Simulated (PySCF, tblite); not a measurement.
**A complex of GeH3F and dimethyl ether**

A gas-phase complex of GeH3F and dimethyl ether; neutral, singlet. The structure comes from a short search (6 tight-binding starts) and was relaxed by PBE0-D3(BJ)/def2-SVPD; another way of binding may lie lower. No frequency run checks that it is a minimum.

Parts: 1 = GeH3F ([F][GeH3]), atoms 1–5; 2 = dimethyl ether (COC), atoms 6–14.

```xyz
14

Ge   -0.416    0.301    0.214
F     1.324    0.240   -0.160
H    -0.704   -1.121    0.711
H    -0.500    1.386    1.290
H    -1.039    0.652   -1.139
C    -3.224   -0.040    2.080
O    -2.966    0.378    0.765
C    -3.776   -0.263   -0.185
H    -2.545    0.509    2.744
H    -3.045   -1.124    2.196
H    -4.266    0.182    2.366
H    -4.844   -0.071    0.015
H    -3.518    0.141   -1.171
H    -3.604   -1.354   -0.185
```
(Å; atoms numbered from 1)

```tsv
contact	kind (by geometry)	distance (Å)	angle (°)
F2–Ge1···O7	tetrel bond	2.610	180
```

Interaction energies are complex less parts, with the parts frozen as they stand in it; counterpoise-corrected, in kcal/mol (PySCF).

Question: Give the interaction energy at each level run.

Answer: 
| level | interaction | superposition error removed |
| --- | --- | --- |
| wB97M-D3(BJ)/def2-SVPD | -7.25 | -1.23 |
| PBE0-D3(BJ)/def2-SVPD | -7.11 | -1.15 |

Question: What holds them together? Decompose the wB97M-D3(BJ)/def2-SVPD energy: frozen parts, their antisymmetrised product, then relaxation.

Answer: electrostatic -15.1, Pauli repulsion +16.9, orbital relaxation -7.9, dispersion correction -2.5 kcal/mol, which sum to the value before the counterpoise correction; the Pauli term holds the exchange-correlation of the frozen density too. Of the attraction, 59 % is electrostatic, 31 % is orbital relaxation, 10 % is dispersion correction.

The parts were also relaxed and run alone, at the levels used for the complex: shieldings by PBE0/pcSseg-1; core levels by delta-SCF with SCAN, pcX-2 on the ionised atom and pcseg-1 elsewhere, spin-free X2C.

Question: What does binding change?

Answer: 
| property | alone | in the complex | change |
| --- | --- | --- | --- |
| F2–Ge1 bond (Å) | 1.761 | 1.781 | +0.020 |
| shielding of Ge1 (ppm) | 1353.9 | 1399.1 | +45.2 |
| shielding of O7 (ppm) | 333.9 | 327.9 | -6.0 |
| shielding of F2 (ppm) | 443.1 | 401.7 | -41.4 |
| F2 1s core level (eV) | 691.34 | 690.27 | -1.06 |
| C6 1s core level (eV) | 292.25 | 292.74 | +0.50 |
| O7 1s core level (eV) | 538.54 | 539.20 | +0.66 |

Shieldings and excitations lack spin-orbit coupling, which matters at and next to atoms heavier than Zn.

Time and hardware: 5 timed runs behind this (inputs of 14 atoms) needed 14 to 50 s of wall time each (median 24 s), on one thread of Arm Neoverse V2. Of these: PBE0/pcSseg-1 NMR shielding in PySCF, 21 s. The hosts were shared with other jobs, which can slow a run.
